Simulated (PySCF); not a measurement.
Zero-point energy (kcal/mol) of eight silicon and germanium compounds: PBE-D3(BJ) beside PBE0-D3(BJ), computed with PySCF for isolated molecules in the bases named; differences from unrounded values. The eight are the first of their class met in an unordered collection, after screening for sound electronic states; none was chosen by its value. Each level has its own optimised geometry.

```
molecule                                              basis  PBE0-D3(BJ)  PBE-D3(BJ)  difference
-------------------------------------------------  --------  -----------  ----------  ----------
C₃H₁₀Si, SMILES [SiH](C)(C)C                       def2-SVP        74.52       72.30       -2.21
Si(H)(Me)(OH)(NH2) (CH7NOSi), SMILES C[SiH](N)O    def2-SVP        53.88       52.18       -1.70
C3H10OSi2, SMILES [SiH2]1[C@H](O[C@H]1C)[SiH3]     def2-SVP        74.13       71.49       -2.65
C2H3ClF2Si, SMILES F/C=C\[Si@H](F)Cl               def2-SVP        31.03       29.87       -1.16
Si(Cl)3(OMe) (CH₃Cl₃OSi), SMILES CO[Si](Cl)(Cl)Cl  def2-SVP        30.53       29.44       -1.09
C4H12Si2, SMILES C=C(C)[SiH2][SiH2]C               def2-SVP        88.65       85.83       -2.82
C2H4ClNOSi, SMILES O(C#N)[Si@H](Cl)C               def2-SVP        38.32       36.97       -1.35
C2H6GeN2, SMILES [NH2][Ge@H]1[CH]=N[CH2]1          def2-SVP        50.90       48.93       -1.97
```

PBE-D3(BJ) lies below PBE0-D3(BJ) in 8 and above it in 0 of the eight; the mean signed difference is -1.87 and the largest -2.82 kcal/mol.
